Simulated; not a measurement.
Results of a calculation; reference values are marked as such.
The nobelium ion No3+, 99 electrons, occupied as [Rn] 5f12 6f1 (not the ground configuration). Level of theory: Dirac Kohn-Sham, PBE, spin-unpolarised, spherical densities, point nucleus; open shells are shared between the two j in proportion to 2j + 1 (a radial shooting solver on a logarithmic mesh with Libxc functionals). Some entries of the table are withheld. Estimate them.

| orbital | occ. | eigenvalue (Ry) | r(max) (bohr) | <r> (bohr) |
|---|---|---|---|---|
| 1s1/2 | 2 | -11027.90 | 0.006594 | 0.01157 |
| 2s1/2 | 2 | -2147.597 | 0.04101 | (1) |
| 2p1/2 | 2 | -2075.843 | 0.02829 | 0.03802 |
| 2p3/2 | 4 | -1598.122 | 0.03864 | 0.04974 |
| 3s1/2 | 2 | -561.2738 | 0.1167 | 0.1251 |
| 3p1/2 | 2 | (2) | 0.1073 | 0.1168 |
| 3p3/2 | 4 | (3) | 0.1276 | 0.1377 |
| 3d3/2 | 4 | -367.7499 | 0.09731 | 0.1180 |
| 3d5/2 | 6 | -346.4400 | 0.1025 | 0.1240 |
| 4s1/2 | 2 | -153.3067 | 0.2587 | 0.2695 |
| 4p1/2 | 2 | -138.4121 | 0.2539 | 0.2665 |
| 4p3/2 | 4 | -107.4478 | 0.2920 | 0.3060 |
| 4d3/2 | 4 | -84.69865 | 0.2784 | 0.2991 |
| 4d5/2 | 6 | -79.28328 | 0.2888 | 0.3103 |
| 4f5/2 | 6 | -49.30916 | 0.2400 | 0.2921 |
| 4f7/2 | 8 | -47.78687 | 0.2445 | 0.2974 |
| 5s1/2 | 2 | -37.83570 | 0.5240 | 0.5451 |
| 5p1/2 | 2 | -31.64477 | 0.5341 | 0.5607 |
| 5p3/2 | 4 | -23.47591 | 0.6091 | 0.6428 |
| 5d3/2 | 4 | -14.59791 | 0.6416 | 0.6982 |
| 5d5/2 | 6 | -13.39598 | 0.6646 | 0.7255 |
| 6s1/2 | 2 | -7.59326 | 1.087 | (4) |
| 6p1/2 | 2 | -5.67597 | 1.169 | 1.295 |
| 6p3/2 | 4 | -4.28979 | 1.372 | 1.532 |
| 5f5/2 | 5.14286 | -3.53223 | 0.7691 | 0.9643 |
| 5f7/2 | 6.85714 | -3.34218 | 0.7849 | 0.9910 |
| 6d3/2 | 0 | -2.20253 | (5) | 2.059 |
| 7s1/2 | 0 | -2.14192 | 2.506 | 2.737 |
| 6d5/2 | 0 | -2.09185 | (6) | 2.155 |
| 7p1/2 | 0 | -1.68941 | 2.869 | 3.158 |
| 7p3/2 | 0 | -1.46448 | 3.360 | 3.617 |
| 6f5/2 | 0.428571 | -0.85886 | 3.931 | 4.353 |
| 6f7/2 | 0.571429 | -0.85337 | 3.975 | 4.395 |
| 7f5/2 | 0 | (7) | (8) | 7.839 |
| 7f7/2 | 0 | (9) | (10) | 7.899 |

Answer. 
(1) 2s1/2 <r> (bohr): 0.04770
(2) 3p1/2 eigenvalue (Ry): -529.0114
(3) 3p3/2 eigenvalue (Ry): -415.9668
(4) 6s1/2 <r> (bohr): 1.179
(5) 6d3/2 r(max) (bohr): 1.745
(6) 6d5/2 r(max) (bohr): 1.827
(7) 7f5/2 eigenvalue (Ry): -0.49060
(8) 7f5/2 r(max) (bohr): 8.097
(9) 7f7/2 eigenvalue (Ry): -0.48737
(10) 7f7/2 r(max) (bohr): 8.154

Run time: the calculation behind this needed 0.3 s of wall time on one thread (processor not recorded).
